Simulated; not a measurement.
All-electron atom: Sn+ in [Kr] 4d9.5 5s2 5p1 6s0.5 (fractional occupations, a model configuration). Method: scalar-relativistic Kohn-Sham, PBE, spin-polarised, spherical densities, finite nucleus; open shells are filled with parallel spins first (spin-orbit coupling, left out, can overturn this in heavy ions); Fermi nuclear charge, rms radius 4.6519 fm; computed with a radial shooting solver on a logarithmic mesh with Libxc functionals.

Normalised radial functions P(r) = r R(r), r in bohr:

r         4p down    4d up  4d down
0.001173   0.0013   0.0000   0.0000
0.001602   0.0023   0.0000   0.0000
0.002188   0.0039   0.0000   0.0000
0.00299    0.0068   0.0000   0.0000
0.004084   0.0118   0.0001   0.0001
0.00558    0.0204   0.0003   0.0003
0.007562   0.0344   0.0006   0.0006
0.01033    0.0580   0.0015   0.0015
0.01411    0.0956   0.0034   0.0034
0.01928    0.1524   0.0079   0.0079
0.02634    0.2314   0.0177   0.0177
0.0357     0.3248   0.0375   0.0376
0.04877    0.4141   0.0772   0.0774
0.06663    0.4449   0.1485   0.1488
0.09103    0.3408   0.2607   0.2612
0.1244     0.0477   0.4045   0.4053
0.1699    -0.3710   0.5280   0.5289
0.2303    -0.6611   0.5297   0.5305
0.3146    -0.5165   0.2994   0.2998
0.4297     0.1491  -0.1754  -0.1761
0.5871     0.9248  -0.7146  -0.7161
0.8021     1.2253  -1.0275  -1.0291
1.096      0.9226  -0.9608  -0.9618
1.485      0.4436  -0.6553  -0.6546
2.029      0.1280  -0.3250  -0.3223
2.772      0.0202  -0.1123  -0.1100
3.786      0.0015  -0.0241  -0.0234
5.173      0.0000  -0.0028  -0.0027
7.067      0.0000  -0.0001  -0.0001
9.578      0.0000  0.0000  0.0000
13.08      0.0000  0.0000  0.0000
17.88      0.0000  0.0000  0.0000

4p down: eigenvalue -102.91 eV, 2 radial nodes at r = 0.129, 0.406 bohr, <r> = 0.882 bohr, 90 % of the charge inside 1.30 bohr. 4d up: eigenvalue -39.117 eV, 1 radial node at r = 0.388 bohr, <r> = 1.08 bohr, 90 % of the charge inside 1.67 bohr. 4d down: eigenvalue -38.554 eV, 1 radial node at r = 0.388 bohr, <r> = 1.08 bohr, 90 % of the charge inside 1.67 bohr.

Run time: the calculation behind this took 0.21 s of wall time on one thread (processor not recorded).
